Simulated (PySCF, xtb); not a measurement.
B(H)2(F)(HOMe) (CH₆BFO), SMILES BF.CO (of its parts, which are bonded in the computed structure), neutral, multiplicity 1.

GFN2-xTB run with xtb at its own geometry gives an orbital gap of 8.54 eV and a dipole moment of 5.68 D.

The structure is a stationary point at B3LYP-D3(BJ)/def2-SVP.

What does PBE0/def2-TZVP (PySCF) give? (Estimate from the structure and the level; the computed values follow.)

gap 7.89 eV (levels -7.75 and 0.13 eV), dipole 4.92 D.
